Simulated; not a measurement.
Born–Oppenheimer molecular dynamics of CAlClFN (5 atoms, charge 0, multiplicity 1). It starts from a relaxed structure.

These are results of RKS LDA/def2-SVP, not measurements.

| Quantity | Value |
| --- | --- |
| ensemble | NVT, Langevin thermostat |
| time step | 2 fs |
| steps asked | 150 |
| set temperature | 200 K |
| friction | 0.05 /fs |
| temperature schedule | 37 steps to 200 K, then 113 steps to 600 K |
| seed | 856300 |

First frame:

```xyz
5
Properties=species:S:1:pos:R:3
N 1.272 -1.365 1.591
C 0.646 -0.742 0.827
Al -0.360 0.268 -0.434
F -1.586 -0.482 -1.235
Cl 0.077 2.248 -0.791
```

(1) How far do the bonds stretch over the last three quarters of this one trajectory? (Pairs bonded in most of those frames.)

Results:

(1) 
```tsv
bond	mean (Å)	spread (Å)	shortest	longest
N1–C2	1.170	0.021	1.13	1.22
C2–Al3	1.909	0.035	1.82	1.98
Al3–F4	1.645	0.031	1.60	1.70
Al3–Cl5	2.049	0.037	1.96	2.12
```

Mean temperature of the second half: 424 K. The schedule's set-point averaged 467 K over the second half and the system 424 K. A run of 0.3 ps of so small a system gives no equilibrium averages.

Run time: 2.3 min on 1 thread of Arm Neoverse V1, on a shared host, peak memory 0.1 GiB.
